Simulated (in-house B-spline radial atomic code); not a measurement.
Successive ionisation energies of livermorium; each step leads to the configuration of the next row (after the last: [Kr] 4d1). NIST's values go from ground level to ground level; the uncertainty of those that are theory runs from under 0.1 % in few-electron ions to several per cent in heavy many-electron ones. Computed with a B-spline radial code for spherical atoms: non-relativistic Hartree-Fock, average of the configuration, point nuclei.

For ions that NIST doesn't list, the configuration is carried over from the isoelectronic series.

This level leaves out relativity, spin-orbit splitting included, which matters for heavy ions.

```csv
ion,configuration,ionisation energy (eV),highest orbital,largest mean radius (bohr)
Lv74+,[Kr] 4d6,5790.0,4d,0.24897
Lv75+,[Kr] 4d5,?,?,?
Lv76+,[Kr] 4d4,?,?,?
Lv77+,[Kr] 4d3,6092.7,4d,0.24683
Lv78+,[Kr] 4d2,6194.8,4d,0.24612
```

Q: Fill in the row of Lv75+.

A: ionisation energy (eV): 5890.3; highest orbital: 4d; largest mean radius (bohr): 0.24825.

Q: Fill in the row of Lv76+.

A: ionisation energy (eV): 5991.2; highest orbital: 4d; largest mean radius (bohr): 0.24754.

Cost: 6 timed runs behind this took 0.04 to 0.15 s of wall time each (median 0.07 s), on one thread (processor not recorded).
